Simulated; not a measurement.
Values are calculated unless marked as measured or tabulated.
Polarisability of the americium ion Am+, [Rn] 5f7 7s1, at imaginary frequency. Level of theory: scalar-relativistic Kohn-Sham, PBE, spin-unpolarised, spherical densities, finite nucleus; Fermi nuclear charge, rms radius 5.9048 fm (a radial shooting solver on a logarithmic mesh with Libxc functionals). Response by self-consistent Sternheimer equations with the Hartree and adiabatic LDA kernel, the relativistic mass of each level held fixed and spin-orbit coupling left out.

| w (hartree) | alpha1(iw) (bohr^3) |
|---|---|
| 0.00266 | 61.68 |
| 0.0143 | 61.24 |
| 0.0360 | 58.90 |
| 0.0697 | 52.57 |
| 0.118 | 41.93 |
| 0.186 | 30.16 |
| 0.280 | 20.75 |
| 0.413 | 14.43 |
| 0.605 | 10.25 |
| 0.892 | 7.201 |
| 1.35 | 4.747 |
| 2.12 | 2.792 |
| 3.59 | 1.385 |
| 6.94 | 0.5188 |
| 17.5 | 0.1156 |

Static values: alpha1 = 61.70 bohr^3 (9.143 angstrom^3; uncoupled 123.4).

Cost: the run behind this needed 2 s (wall time) on one thread (processor not recorded).
